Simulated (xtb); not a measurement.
xtb input (GFN-FF):

```bash
xtb mol.xyz --gfnff --opt tight --chrg 0 --uhf 0
```
mol.xyz:
```
2

Cs    -0.00000000    -0.00000000    -0.33804873
F      0.00000000     0.00000000     2.06585338
```

Output:

```
-----------------------------------------------------------
     |                   =====================                   |
     |                           x T B                           |
     |                   =====================                   |
     |                         S. Grimme                         |
     |          Mulliken Center for Theoretical Chemistry        |
     |                    University of Bonn                     |
      -----------------------------------------------------------

   xtb is free software: you can redistribute it and/or modify it under
   the terms of the GNU Lesser General Public License as published by
   the Free Software Foundation, either version 3 of the License, or
   (at your option) any later version.

   xtb is distributed in the hope that it will be useful,
   but WITHOUT ANY WARRANTY; without even the implied warranty of
   MERCHANTABILITY or FITNESS FOR A PARTICULAR PURPOSE.  See the
   GNU Lesser General Public License for more details.

   Cite this work as:
   * C. Bannwarth, E. Caldeweyher, S. Ehlert, A. Hansen, P. Pracht,
     J. Seibert, S. Spicher, S. Grimme, WIREs Comput. Mol. Sci., 2020, 11,
     e01493. DOI: 10.1002/wcms.1493

   for GFN2-xTB:
   * C. Bannwarth, S. Ehlert and S. Grimme., J. Chem. Theory Comput., 2019,
     15, 1652-1671. DOI: 10.1021/acs.jctc.8b01176
   for GFN1-xTB:
   * S. Grimme, C. Bannwarth, P. Shushkov, J. Chem. Theory Comput., 2017,
     13, 1989-2009. DOI: 10.1021/acs.jctc.7b00118
   for GFN0-xTB:
   * P. Pracht, E. Caldeweyher, S. Ehlert, S. Grimme, ChemRxiv, 2019, preprint.
     DOI: 10.26434/chemrxiv.8326202.v1
   for GFN-FF:
   * S. Spicher and S. Grimme, Angew. Chem. Int. Ed., 2020, 59, 15665-15673.
     DOI: 10.1002/anie.202004239

   for ALPB and GBSA implicit solvation:
   * S. Ehlert, M. Stahn, S. Spicher, S. Grimme, J. Chem. Theory Comput.,
     2021, 17, 4250-4261. DOI: 10.1021/acs.jctc.1c00471

   for ddCOSMO and CPCM-X implicit solvation:
   * M. Stahn, S. Ehlert, S. Grimme, J. Phys. Chem. A,
     2023, XX, XXXX-XXXX. DOI: 10.1021/acs.jpca.3c04382

   for DFT-D4:
   * E. Caldeweyher, C. Bannwarth and S. Grimme, J. Chem. Phys., 2017,
     147, 034112. DOI: 10.1063/1.4993215
   * E. Caldeweyher, S. Ehlert, A. Hansen, H. Neugebauer, S. Spicher,
     C. Bannwarth and S. Grimme, J. Chem. Phys., 2019, 150, 154122.
     DOI: 10.1063/1.5090222
   * E. Caldeweyher, J.-M. Mewes, S. Ehlert and S. Grimme, Phys. Chem. Chem. Phys.
     2020, 22, 8499-8512. DOI: 10.1039/D0CP00502A

   for sTDA-xTB:
   * S. Grimme and C. Bannwarth, J. Chem. Phys., 2016, 145, 054103.
     DOI: 10.1063/1.4959605

   in the mass-spec context:
   * V. Asgeirsson, C. Bauer and S. Grimme, Chem. Sci., 2017, 8, 4879.
[...]

........................................................................
.............................. CYCLE    4 ..............................
........................................................................
     iter. time                 ...        0 min,  0.000 sec
 * total energy  :    -0.1743747 Eh     change       -0.1522717E-03 Eh
   gradient norm :     0.0000814 Eh/α   predicted    -0.1503448E-03 (  -1.27%)
   displ. norm   :     0.0006313 α      lambda       -0.3591846E-07
   maximum displ.:     0.0006313 α      in ANC's #1, #1, #1, ...

........................................................................
.............................. CYCLE    5 ..............................
........................................................................
     iter. time                 ...        0 min,  0.000 sec
 * total energy  :    -0.1743747 Eh     change       -0.1245449E-07 Eh
   gradient norm :     0.0000419 Eh/α   predicted    -0.1712884E-07 (  37.53%)
   displ. norm   :     0.0002147 α      lambda       -0.3425300E-08
   maximum displ.:     0.0002147 α      in ANC's #1, #1, #1, ...

   *** GEOMETRY OPTIMIZATION CONVERGED AFTER 5 ITERATIONS ***

------------------------------------------------------------------------
 total energy gain   :        -0.0164816 Eh      -10.3424 kcal/mol
 total RMSD          :         0.3263481 a0        0.1727 Å
 total power (kW/mol):        -8.6545020 (step)********** (real)
------------------------------------------------------------------------

 ANCopt (total)                0 d,  0 h,  0 min,  0.000 sec
 optimizer setup                ...        0 min,  0.000 sec ( 12.828%)
 model hessian                  ...        0 min,  0.000 sec (  2.526%)
 ANC generation                 ...        0 min,  0.000 sec ( 15.233%)
 coordinate transformation      ...        0 min,  0.000 sec (  2.858%)
 single point calculation       ...        0 min,  0.000 sec ( 13.437%)
 optimization log               ...        0 min,  0.000 sec ( 11.690%)
 hessian update                 ...        0 min,  0.000 sec (  1.147%)
 rational function              ...        0 min,  0.000 sec ( 16.089%)

================
 final structure:
================
2
 xtb: 6.7.1 (edcfbbe)
Cs           0.00000000000000        0.00000000000000       -0.51074471015863
F            0.00000000000000        0.00000000000000        2.23854936015863
Note: The following floating-point exceptions are signalling: IEEE_DIVIDE_BY_ZERO IEEE_UNDERFLOW_FLAG IEEE_DENORMAL
normal termination of xtb

 Bond Distances (Angstroems)
 ---------------------------
Cs1-F2=2.7493        F2-Cs1=2.7493
 Cs F  Rav=2.7493 sigma=0.0000  Rmin=2.7493  Rmax=2.7493     1

 selected bond angles (degree)
 --------------------

 selected dihedral angles (degree)
 ---------------------------------

           -------------------------------------------------
          |                Final Singlepoint                |
           -------------------------------------------------
         :::::::::::::::::::::::::::::::::::::::::::::::::::::
         ::                     SUMMARY                     ::
         :::::::::::::::::::::::::::::::::::::::::::::::::::::
         :: total energy              -0.174374700305 Eh    ::
         :: gradient norm              0.000041946565 Eh/a0 ::
         ::.................................................::
         :: bond energy               -0.063009239853 Eh    ::
         :: angle energy               0.000000000000 Eh    ::
         :: torsion energy             0.000000000000 Eh    ::
         :: repulsion energy           0.000001572832 Eh    ::
         :: electrostat energy        -0.111203420266 Eh    ::
         :: dispersion energy         -0.000163613018 Eh    ::
         :: HB energy                  0.000000000000 Eh    ::
         :: XB energy                  0.000000000000 Eh    ::
         :: bonded atm energy          0.000000000000 Eh    ::
         :: external energy            0.000000000000 Eh    ::
         :: add. restraining           0.000000000000 Eh    ::
         :: total charge               0.000000000000 e     ::
         :::::::::::::::::::::::::::::::::::::::::::::::::::::

           -------------------------------------------------
          |                Property Printout                |
           -------------------------------------------------

molecular dipole:
                 x           y           z       tot (Debye)
 q only:        0.000       0.000      -1.993       5.066
           -------------------------------------------------
          |                Geometry Summary                 |
           -------------------------------------------------

      molecular mass/u    :      151.9038551
   center of mass at/Å    :        0.0000000       0.0000000      -0.1668944
  moments of inertia/u·Å² :        0.0000000E+00   0.1256416E+03   0.1256416E+03
rotational constants/cm⁻¹ :             Infinity   0.1341723E+00   0.1341723E+00

optimized geometry written to: xtbopt.xyz

           -------------------------------------------------
          | TOTAL ENERGY               -0.174374700305 Eh   |
          | GRADIENT NORM               0.000041946565 Eh/α |
           -------------------------------------------------
########################################################################
[WARNING] Runtime exception occurred
-1- gfnff_setup: Could not read topology file.
########################################################################

------------------------------------------------------------------------
------------------------------------------------------------------------
 total:
 SCF:
 ANC optimizer:
```
